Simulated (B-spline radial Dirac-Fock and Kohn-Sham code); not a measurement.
**Magnetic form factor of the 4f shell of Pa³⁹⁺**

System: Pa³⁹⁺ in the configuration [Kr] 4d10 4f6.

Model: relativistic Hartree-Fock (Dirac-Fock) wave functions, averaged over the configuration. Program: a radial finite-basis atomic code. ⟨j_K⟩ is the integral of the 4f radial density with the spherical Bessel function j_K(4πsr), s = sin θ/λ.

```tsv
s (Å⁻¹)	⟨j0⟩	⟨j2⟩	⟨j4⟩	⟨j6⟩
0	1.0000	0.0000	0.0000	0.0000
0.05	0.9979	0.0008	0.0000	0.0000
0.1	0.9916	0.0034	0.0000	0.0000
0.15	0.9811	0.0075	0.0000	0.0000
0.2	0.9666	0.0133	0.0001	0.0000
0.25	0.9483	0.0204	0.0002	0.0000
0.3	0.9264	0.0290	0.0003	0.0000
0.35	0.9011	0.0387	0.0006	0.0000
0.4	0.8728	0.0495	0.0010	0.0000
0.45	0.8417	0.0611	0.0016	0.0000
0.5	0.8082	0.0734	0.0024	0.0001
0.6	0.7353	0.0993	0.0047	0.0001
0.7	0.6572	0.1256	0.0081	0.0003
0.8	0.5766	0.1509	0.0128	0.0007
0.9	0.4961	0.1739	0.0188	0.0013
1	0.4183	0.1936	0.0261	0.0022
1.1	0.3448	0.2094	0.0344	0.0035
1.2	0.2771	0.2209	0.0436	0.0052
1.4	0.1627	0.2304	0.0631	0.0103
1.6	0.0777	0.2239	0.0821	0.0174
```

Radial moments of the shell: ⟨r²⟩ = 0.1151, ⟨r⁴⟩ = 0.02129, ⟨r⁶⟩ = 0.005802 in powers of bohr.

Values without a named source are computed, but for edge energies of neutral atoms, which are taken from tables.
